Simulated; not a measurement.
Minus the highest occupied eigenvalue as an estimate of the ionisation energy, Lr40+ to Lr59+. The LB94 potential has the -1/r tail that LDA and GGA lack but no energy functional. All-electron calculation, Dirac Kohn-Sham, LB94 model potential, spin-unpolarised, spherical densities, finite nucleus; open shells fill j = l - 1/2 first; Fermi nuclear charge, rms radius 5.95 fm (estimated from 0.836 A^(1/3) + 0.57 fm). Program: a radial shooting solver on a logarithmic mesh with Libxc functionals.

species           configuration   HOMO  -e(HOMO) (eV)  <r> (bohr)  IE, NIST (eV)    kind
Lr40+    [Kr] 4d10 4f14 5s2 5p1  5p1/2         1654.8       0.498           1620  theory
Lr41+        [Kr] 4d10 4f14 5s2  5s1/2         1792.4       0.491           1760  theory
Lr42+        [Kr] 4d10 4f14 5s1  5s1/2         1841.2       0.488           1810  theory
Lr43+            [Kr] 4d10 4f14  4f7/2         2159.1       0.279           2010  theory
Lr44+            [Kr] 4d10 4f13  4f7/2         2238.1       0.277           2100  theory
Lr45+            [Kr] 4d10 4f12  4f7/2         2318.1       0.275           2190  theory
Lr46+            [Kr] 4d10 4f11  4f7/2         2399.2       0.272           2290  theory
Lr47+            [Kr] 4d10 4f10  4f7/2         2481.2       0.270           2380  theory
Lr48+             [Kr] 4d10 4f9  4f7/2         2564.4       0.268           2470  theory
Lr49+             [Kr] 4d10 4f8  4f7/2         2648.5       0.266           2570  theory
Lr50+             [Kr] 4d10 4f7  4f7/2         2733.7       0.264           2670  theory
Lr51+             [Kr] 4d10 4f6  4f5/2         2848.4       0.257           2780  theory
Lr52+             [Kr] 4d10 4f5  4f5/2         2936.8       0.255           2860  theory
Lr53+             [Kr] 4d10 4f4  4f5/2         3026.1       0.253           2960  theory
Lr54+             [Kr] 4d10 4f3  4f5/2         3116.5       0.251           3060  theory
Lr55+             [Kr] 4d10 4f2  4f5/2         3207.9       0.249           3150  theory
Lr56+             [Kr] 4d10 4f1  4f5/2         3300.4       0.248           3250  theory
Lr57+                 [Kr] 4d10  4d5/2         3736.1       0.274           3741  theory
Lr58+                  [Kr] 4d9  4d5/2         3820.8       0.273           3821  theory
Lr59+                  [Kr] 4d8  4d5/2         3906.1       0.271           3906  theory

Reference values: NIST Atomic Spectra Database (exp. = measured, semi-emp. = semi-empirical, theory = theoretical value adopted there). Spin polarisation and multiplet splitting are left out.

Beside tabulated values, note that spin-unpolarised runs miss the spin-polarisation part of the exchange energy of open shells.

Time and hardware: 20 timed runs behind this took 0.13 to 0.19 s of wall time each (median 0.16 s), on one thread (processor not recorded).
